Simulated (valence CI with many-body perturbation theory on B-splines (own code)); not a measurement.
# At XLVII in brief

Level of theory: valence CI with perturbative core correlation (CI+MBPT): three valence electrons over a frozen Dirac-Fock core [Kr], a basis of 7 s, 7 p, 8 d, 6 f, 4 g, 1 h functions for each j, with the one-electron correlation potential Σ1 (screened to all orders), the two-electron term Σ2, the three-electron term Σ3, Breit, model QED; selected single and double excitations, second order for the rest, scaled by the run's own slope (own B-spline code, finite nucleus).

The last digits are not significant, and no measured levels were compared; by estimate large intervals hold to a few tenths of a per cent, small ones and those within an open d or f shell to about a per cent. Only levels of the ground parity were solved; by the run's estimate the other parity begins above the list, which can be wrong where configurations are misplaced.

Levels are named by their leading jj configuration (3d3/2^4 stands for four electrons in 3d with j = 3/2), which in mixed levels can hold well under half, so a name can repeat and another be missing.

Rates and lifetimes use the calculated energies. Strong lines usually hold to 10 to 20 %, long lifetimes can be off by a factor of two.

Task: What is the ground level?

Result: (4d3/2^3) J=3/2, composition 43 % 4d3 4F + 40 % 4d3 2D + 12 % 4d3 2P, g = 0.732.

Task: How well does LS coupling describe the low levels?

Result: Among the lowest 19 levels the leading LS term, summed over configurations, holds 57 % on average. For single configurations the figures are 57 % in LS and 99 % in jj coupling. Terms mix most in the J = 3/2 level at 301890 cm⁻¹, where the leading one holds 38 %.

Task: What is the ionisation energy?

Result: 2440.5 eV; NIST lists 2439 ± 4 eV (theoretical).

Timing: the run behind this needed 38 s of wall time on one thread of Arm Neoverse V1. The host was shared with other jobs.
